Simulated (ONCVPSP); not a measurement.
**LDA (Perdew-Zunger) ONCV dataset for Mg (Z = 12), scalar-relativistic all-electron reference.**

Mg (Z = 12), optimised norm-conserving Vanderbilt (ONCV), made with ONCVPSP 4.0.1 (LDA (Perdew-Zunger), scalar-relativistic). Core [Ne], reference 3s1.5 3p0.5. Waves: 3s: rc 2.45 bohr, ncon 3, nbas 8, qcut 3 1/bohr, 2 projectors, debl 1.5 Ha; 3p: rc 3.35 bohr, ncon 4, nbas 8, qcut 2.9 1/bohr, 2 projectors, debl 0.4 Ha; d scattering state at 0.02 Ha: rc 3.30 bohr, ncon 4, nbas 7, qcut 3.2 1/bohr, 2 projectors, debl 2 Ha. Local part: polynomial inside 1.80 bohr (lpopt 5, dvloc0 1 Ha). Core correction: Teter function, fcfact 4.75, rcfact 1.55.

All-electron outer shells of the reference configuration (LDA (Perdew-Zunger), scalar-relativistic, ld1.x):

| shell | level (eV) | outermost node (bohr) | outermost maximum (bohr) |
| --- | --- | --- | --- |
| 2s | -80.35 | 0.18 | 0.55 |
| 2p | -47.78 | – | 0.48 |
| 3s | -5.31 | 0.90 | 2.47 |
| 3p | -1.79 | 0.95 | 3.41 |

What the tests gave:

```json
{"Cutoffs needed": "3.3 Ha and 4.6 Ha (the cutoffs (Ha) at which the residual kinetic energy of the hardest occupied pseudo-wave falls to 1 and 0.1 mHa per electron) The cutoffs count occupied waves only; projector 2 of the d channel, the hardest unoccupied one, needs 18 Ha at the loose tolerance.", "Ghost test": "no bound ghost flagged; no localised positive-energy state flagged", "Largest excitation error": "-20 meV (all-electron minus pseudo) for 3s0 3p2, out of 4 test configurations", "rms error of d²Exc/dni dnj": "3.71 mHa without and 1.59 mHa with the model core"}
```

Generation and tests took about 2.6 s on one core of a shared server CPU.
